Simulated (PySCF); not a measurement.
CH4BClS (SMILES CSBCl), singlet, geometry from GFN2-xTB; PySCF with PBE0/6-31G, IEF-PCM(water).

Starting point, a job that works:

Here is a job for PySCF.
```python
from pyscf import gto, scf, dft, solvent

mol = gto.Mole()
mol.atom = '''
    B    -0.457414    0.482255    0.214269
    Cl    0.408935    1.778702    0.907431
    H    -1.627059    0.521671    0.168502
    S     0.404450   -0.925359   -0.437592
    C    -0.972764   -1.971722   -1.034934
    H    -1.617641   -2.230982   -0.202515
    H    -0.526261   -2.866185   -1.454810
    H    -1.528485   -1.437634   -1.797777
'''
mol.basis = '6-31g'
mol.charge = 0
mol.spin = 0
mol.verbose = 3
mol.build()

mf = dft.RKS(mol)
mf.xc = 'pbe0'
mf = mf.PCM()
mf.with_solvent.method = 'IEF-PCM'
mf.with_solvent.eps = 78.3553
mf.kernel()
```

It converges to -923.34186 Eh.

Edit:
```diff
 mf.with_solvent.method = 'IEF-PCM'
-mf.with_solvent.eps = 78.3553
+mf.with_solvent.eps = 'water'
 mf.kernel()
```

Task: Predict the outcome of the edited job.

Result: Eps was given the solvent's name. The run stops with an error: `TypeError: unsupported operand type(s) for -: 'str' and 'float'`.

Edit:
```diff
 mf.with_solvent.method = 'IEF-PCM'
-mf.with_solvent.eps = 78.3553
+mf.with_solvent.eps = 1.78
 mf.kernel()
```

Task: Predict the outcome of the edited job.

Result: The optical dielectric constant of water was typed for the static one. The run ends without an error, but with the wrong result: -923.33862 Eh against -923.34186 Eh for the correct input (2.03 kcal/mol).
